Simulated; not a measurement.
CoC₄. The state is a doublet with charge 0. Geometry relaxed at r2SCAN-D4/def2-SVP.

Cartesian coordinates in Å:
```
Co 0.253 1.078 -0.260
C 1.651 -0.127 0.477
C -0.818 -0.575 -0.042
C 0.500 -0.718 0.349
C -1.586 0.342 -0.524
```

The charge 0 doublet is spin-contaminated (final ⟨S²⟩ up to 1.44, 0.75 for a pure state). At PBE0-D4/def2-TZVP a quartet of charge 0 lies 0.43 eV below the doublet, each at its own geometry. Another isomer (doublet) lies 0.17 eV lower at PBE0-D4/def2-TZVP.

Question: Estimate the harmonic wavenumbers at UKS r2SCAN-D4/def2-SVP (unscaled). Is this a minimum?

Answer: 155, 353, 385, 389, 494, 616, 1069, 1713, 1853 cm⁻¹. Yes, no mode is imaginary beyond noise. Zero-point energy 42.0 kJ/mol. Run time 2.1 min (4 threads of Arm Neoverse N1 on a shared host).
